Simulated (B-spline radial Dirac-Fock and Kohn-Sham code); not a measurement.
# X-ray lines that fill the 2p1/2 vacancy in Cm⁴⁺

System: curium as Cm⁴⁺, [Rn] 5f6.

Input of the calculation (task.json; shells as n, l, electrons):

```json
{"items": [{
  "Z": 96,
  "q": 4,
  "cfg": [[1, 0, 2], [2, 0, 2], [2, 1, 6], [3, 0, 2], [3, 1, 6], [3, 2, 10], [4, 0, 2], [4, 1, 6], [4, 2, 10], [4, 3, 14], [5, 0, 2], [5, 1, 6], [5, 2, 10], [5, 3, 6], [6, 0, 2], [6, 1, 6]],
  "A": 247,
  "rrms": 5.8153,
  "do": ["binding", "quiet", "decay"],
  "holes": ["K", "L1", "L2", "L3", "M1", "M2", "M3", "M4", "M5", "N1", "N2", "N3", "N4", "N5", "N6", "N7"]
}]}
```

Command: `python xray_run.py task.json out`

Calculated with an atomic code on a B-spline grid, using independent-particle radiative and Coulomb Auger rates from relativistic LDA hole-state orbitals, with Dirac-Fock energies.

```
       line  multipole  energy (eV)  width (meV)  share (%)
 Lη (L2-M1)         E1      17306.3          111       2.11
      L2-M3         E2      18804.9         6.13      0.117
Lβ1 (L2-M4)         E1      19424.8         3960       75.5
Lγ5 (L2-N1)         E1      21960.3         30.7      0.586
      L2-N3         E2      22438.4         1.91     0.0365
Lγ1 (L2-N4)         E1      22727.6          923       17.6
      L2-N6         E2      23163.7         6.49      0.124
      L2-O1         E1      23262.8         8.33      0.159
Lγ6 (L2-O4)         E1      23524.0          196       3.73
      L2-P1         E1      23600.6         1.82     0.0347
```

The listed lines hold 100.0 % of the radiative rate. The radiative width is 5.24 eV in the length form and 5.38 eV in the velocity form; the two differ because the transition energies are not eigenvalue differences of the potential that gave the orbitals.
